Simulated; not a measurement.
Someone meant to run the program with B3LYP/def2-SVP on osmium atom (Os), quintet (core potentials on Os).

The input:
Input:
```yaml
crystal:
  periodic: [false, false, false]
  atoms:
    - {symbol: Os, position_ang: [0.00000000, 0.00000000, 0.00000000]}
basis:
  gaussian:
    orbitals: def2-SVP
hamiltonian:
  xc: b3lpy
magnetization: {spin_polarized: true, initial_magnetization: 4}
```

Output, abridged:

```
Error: YAML parse error: error: line 9 column 7: hamiltonian.xc: unknown variant `b3lpy`, expected one of `lda`, `lda-pw`, `pw92`, `pbe`, `pbesol`, `rpbe`, `revpbe`, `blyp`, `pbe0`, `revpbe0`, `b3lyp`, `b3lyp5`, `hse06`, `wpbeh`, `hiss`, `lc_wpbe`, `cam_b3lyp`, `hf`, `r2scan`, `r2scanh`, `r2scan0`, `r2scan50`
  --> <input>:9:7
   |
 7 |     orbitals: def2-SVP
 8 | hamiltonian:
 9 |   xc: b3lpy
   |       ^ hamiltonian.xc: unknown variant `b3lpy`, expected one of `lda`, `lda-pw`, `pw92`, `pbe`, `pbesol`, `rpbe`, `revpbe`, `blyp`, `pbe0`, `revpbe0`, `b3lyp`, `b3lyp5`, `hse06`, `wpbeh`, `hiss`, `lc_wpbe`, `cam_b3lyp`, `hf`, `r2scan`, `r2scanh`, `r2scan0`, `r2scan50`
10 | magnetization: {spin_polarized: true, initial_magnetization: 4}
   |
```

**Question.** Find the mistake and give the fix.

**Answer.** The functional is misspelt as b3lpy. The program stops before any SCF cycle: `Error: YAML parse error: error: line 9 column 7: hamiltonian.xc: unknown variant 'b3lpy', expected one of 'lda', 'lda-pw', 'pw92', 'pbe', 'pbesol', 'rpbe', 'revpbe', 'blyp', 'pbe0', 'revpbe0', 'b3lyp', 'b3lyp5', 'hse06', 'wpbeh', 'hiss', 'lc_wpbe', 'cam_b3lyp'`. Mend: type b3lyp.
Input:
```diff
 hamiltonian:
-  xc: b3lpy
+  xc: b3lyp
 magnetization: {spin_polarized: true, initial_magnetization: 4}
```
The mended run converges to -90.58953 Eh.
